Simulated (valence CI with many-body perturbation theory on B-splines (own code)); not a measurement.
**Es⁹¹⁺: calculated level list**

Computed by valence CI with perturbative core correlation (CI+MBPT): six valence electrons over a frozen Dirac-Fock core [He], a basis of 9 s, 9 p, 8 d, 6 f, 3 g, 1 h functions for each j, with the one-electron correlation potential Σ1 (screened to all orders), the two-electron term Σ2, the three-electron term Σ3, Breit, model QED; selected single and double excitations, second order for the rest, scaled by the run's own slope (own B-spline code, finite nucleus).

The last digits are not significant, and no measured levels were compared; by estimate large intervals hold to a few tenths of a per cent, small ones and those within an open d or f shell to about a per cent. Among the levels kept, up to 1900 cm⁻¹ of a level comes from second order outside the variational space, and about a tenth of that is noise between levels of different J, which matters for small intervals.

Levels 1 to 45 of 50, with energies above the lowest level, (2s^2 2p1/2^2 2p3/2^2) J=2. "Leading %" is the weight of the configuration and term that name the level; weights of strongly mixed levels are sums over their largest components and can fall short, and the name can then belong to a minority configuration. In the jj column 3d3/2^4 stands for four electrons in 3d with j = 3/2. Lifetimes count E1, E2, E3, M1 and M2 decay at the calculated energies, and are blank where another channel may lead or the interval is too uncertain; long ones can be off by a factor of two.

| No. | Configuration | Term | J | E (× 10³ cm⁻¹) | Leading % | Lifetime | Second component | Leading jj |
| --- | --- | --- | --- | --- | --- | --- | --- | --- |
| 1 | 2s2 2p4 | 3P | 2 | 0.00 | 67 |  | 33 % 2s2 2p4 1D | 2s^2 2p1/2^2 2p3/2^2 (100 %) |
| 2 | 2s2 2p4 | 1S | 0 | 776.04 | 66 | 4.30 ms | 34 % 2s2 2p4 3P | 2s^2 2p1/2^2 2p3/2^2 (100 %) |
| 3 | 2s2 2p4 | 3P | 1 | 46048 | 100 | 552 fs |  | 2s^2 2p1/2 2p3/2^3 (100 %) |
| 4 | 2s2 2p4 | 1D | 2 | 46169 | 67 | 1.23 ps | 33 % 2s2 2p4 3P | 2s^2 2p1/2 2p3/2^3 (100 %) |
| 5 | 2s 2p5 | 3P° | 2 | 51340 | 100 | 4.79 fs |  | 2s 2p1/2^2 2p3/2^3 (100 %) |
| 6 | 2s 2p5 | 1P° | 1 | 52403 | 65 | 1.98 fs | 35 % 2s 2p5 3P° | 2s 2p1/2^2 2p3/2^3 (100 %) |
| 7 | 2s2 2p4 | 3P | 0 | 92774 | 66 | 190 fs | 34 % 2s2 2p4 1S | 2s^2 2p3/2^4 (100 %) |
| 8 | 2s 2p5 | 3P° | 0 | 97620 | 100 | 2.38 fs |  | 2s 2p1/2 2p3/2^4 (100 %) |
| 9 | 2s 2p5 | 3P° | 1 | 97974 | 65 | 2.31 fs | 35 % 2s 2p5 1P° | 2s 2p1/2 2p3/2^4 (100 %) |
| 10 | 2p6 | 1S | 0 | 104200 | 100 | 1.19 fs |  | 2p1/2^2 2p3/2^4 (100 %) |
| 11 | 2s2 2p3 3s | 3P° | 2 | 122820 | 50 | 1.86 fs | 23 % 2s2 2p3 3s 5S° | 2s^2 2p1/2^2 2p3/2 3s (100 %) |
| 12 | 2s2 2p3 3s | 1P° | 1 | 122930 | 33 | 799 as | 28 % 2s2 2p3 3s 3D° | 2s^2 2p1/2^2 2p3/2 3s (100 %) |
| 13 | 2s2 2p3 3p | 3D | 2 | 124420 | 26 | 72.6 fs | 20 % 2s2 2p3 3p 3F | 2s^2 2p1/2^2 2p3/2 3p1/2 (100 %) |
| 14 | 2s2 2p3 3p | 3P | 1 | 124430 | 33 | 112 fs | 19 % 2s2 2p3 3p 5P | 2s^2 2p1/2^2 2p3/2 3p1/2 (100 %) |
| 15 | 2s2 2p3 3p | 3D | 3 | 137720 | 51 | 25.5 fs | 23 % 2s2 2p3 3p 5P | 2s^2 2p1/2^2 2p3/2 3p3/2 (100 %) |
| 16 | 2s2 2p3 3p | 3P | 1 | 137730 | 34 | 25.6 fs | 27 % 2s2 2p3 3p 1P | 2s^2 2p1/2^2 2p3/2 3p3/2 (100 %) |
| 17 | 2s2 2p3 3p | 3P | 2 | 138080 | 46 | 25.9 fs | 17 % 2s2 2p3 3p 1D | 2s^2 2p1/2^2 2p3/2 3p3/2 (100 %) |
| 18 | 2s2 2p3 3p | 3P | 0 | 138410 | 68 | 18.6 fs | 32 % 2s2 2p3 3p 1S | 2s^2 2p1/2^2 2p3/2 3p3/2 (100 %) |
| 19 | 2s2 2p3 3d | 3D° | 2 | 139120 | 33 | 1.68 fs | 19 % 2s2 2p3 3d 3F° | 2s^2 2p1/2^2 2p3/2 3d3/2 (100 %) |
| 20 | 2s2 2p3 3d | 3F° | 3 | 139190 | 27 | 4.19 fs | 22 % 2s2 2p3 3d 3G° | 2s^2 2p1/2^2 2p3/2 3d3/2 (100 %) |
| 21 | 2s2 2p3 3d | 3D° | 1 | 139250 | 37 | 703 as | 27 % 2s2 2p3 3d 3P° | 2s^2 2p1/2^2 2p3/2 3d3/2 (100 %) |
| 22 | 2s2 2p3 3d | 3P° | 0 | 139340 | 66 | 42.7 fs | 23 % 2s2 2p3 3d 5D° | 2s^2 2p1/2^2 2p3/2 3d3/2 (100 %) |
| 23 | 2s2 2p3 3d | 3F° | 4 | 142020 | 52 | 633 fs | 23 % 2s2 2p3 3d 5D° | 2s^2 2p1/2^2 2p3/2 3d5/2 (100 %) |
| 24 | 2s2 2p3 3d | 3D° | 2 | 142160 | 34 | 290 as | 22 % 2s2 2p3 3d 1D° | 2s^2 2p1/2^2 2p3/2 3d5/2 (100 %) |
| 25 | 2s2 2p3 3d | 3D° | 3 | 142320 | 49 | 128 as | 15 % 2s2 2p3 3d 1F° | 2s^2 2p1/2^2 2p3/2 3d5/2 (100 %) |
| 26 | 2s2 2p3 3d | 1P° | 1 | 142500 | 31 | 190 as | 28 % 2s2 2p3 3d 3P° | 2s^2 2p1/2^2 2p3/2 3d5/2 (100 %) |
| 27 | 2s2 2p3 3s | 5S° | 2 | 168790 | 54 | 3.69 fs | 36 % 2s2 2p3 3s 3D° | 2s^2 2p1/2 2p3/2^2 3s (100 %) |
| 28 | 2s2 2p3 3s | 3S° | 1 | 168930 | 56 | 789 as | 44 % 2s2 2p3 3s 3D° | 2s^2 2p1/2 2p3/2^2 3s (100 %) |
| 29 | 2s2 2p3 3s | 3D° | 3 | 168940 | 100 | 2.81 fs |  | 2s^2 2p1/2 2p3/2^2 3s (100 %) |
| 30 | 2s2 2p3 3s | 1D° | 2 | 169070 | 68 | 848 as | 31 % 2s2 2p3 3s 3D° | 2s^2 2p1/2 2p3/2^2 3s (100 %) |
| 31 | 2s2 2p3 3s | 3P° | 0 | 169700 | 100 | 1.82 fs |  | 2s^2 2p1/2 2p3/2^2 3s (100 %) |
| 32 | 2s2 2p3 3s | 3P° | 1 | 169720 | 67 | 1.39 fs | 33 % 2s2 2p3 3s 1P° | 2s^2 2p1/2 2p3/2^2 3s (100 %) |
| 33 | 2s2 2p3 3p | 5P | 1 | 170320 | 46 | 158 fs | 22 % 2s2 2p3 3p 3D | 2s^2 2p1/2 2p3/2^2 3p1/2 (100 %) |
| 34 | 2s2 2p3 3p | 3F | 2 | 170370 | 33 | 112 fs | 19 % 2s2 2p3 3p 5P | 2s^2 2p1/2 2p3/2^2 3p1/2 (100 %) |
| 35 | 2s2 2p3 3p | 3F | 3 | 170460 | 44 | 90.7 fs | 33 % 2s2 2p3 3p 1F | 2s^2 2p1/2 2p3/2^2 3p1/2 (100 %) |
| 36 | 2s2 2p3 3p | 3P | 2 | 171110 | 49 | 64.5 fs | 22 % 2s2 2p3 3p 1D | 2s^2 2p1/2 2p3/2^2 3p1/2 (99 %) |
| 37 | 2s2 2p3 3p | 3D | 1 | 171190 | 74 | 105 fs | 22 % 2s2 2p3 3p 1P | 2s^2 2p1/2 2p3/2^2 3p1/2 (100 %) |
| 38 | 2s2 2p3 3p | 3P | 0 | 171880 | 66 | 65.3 fs | 34 % 2s2 2p3 3p 1S | 2s^2 2p1/2 2p3/2^2 3p1/2 (99 %) |
| 39 | 2s 2p4 3s | 5P | 3 | 173380 | 68 | 4.03 fs | 32 % 2s 2p4 3s 3D | 2s 2p1/2^2 2p3/2^2 3s (100 %) |
| 40 | 2s 2p4 3s | 3P | 2 | 173770 | 57 | 869 as | 19 % 2s 2p4 3s 3D | 2s 2p1/2^2 2p3/2^2 3s (100 %) |
| 41 | 2s 2p4 3s | 3S | 1 | 174760 | 66 | 1.30 fs | 20 % 2s 2p4 3s 5P | 2s 2p1/2^2 2p3/2^2 3s (100 %) |
| 42 | 2s 2p4 3s | 1P | 1 | 174860 | 36 | 652 as | 34 % 2s 2p4 3s 3D | 2s 2p1/2^2 2p3/2^2 3s (100 %) |
| 43 | 2s 2p4 3s | 3P | 2 | 174970 | 59 | 1.68 fs | 20 % 2s 2p4 3s 1D | 2s 2p1/2^2 2p3/2^2 3s (100 %) |
| 44 | 2s 2p4 3p | 3D° | 3 | 175050 | 41 | 510 as | 23 % 2s 2p4 3p 5D° | 2s 2p1/2^2 2p3/2^2 3p1/2 (100 %) |
| 45 | 2s 2p4 3p | 5P° | 2 | 175070 | 29 | 1.17 fs | 18 % 2s 2p4 3p 5S° | 2s 2p1/2^2 2p3/2^2 3p1/2 (100 %) |

The ionisation energy to 2s2 2p3 2P°_3/2 of the next ion comes out as 30660 eV (NIST: 30700 ± 300 eV (theoretical)). All 50 levels together are meant to be complete up to 177950 × 10³ cm⁻¹.

Time and hardware: the calculation behind this took 4.7 min of wall time on one thread of Intel Xeon at 2.3 GHz. The host was shared with other jobs.
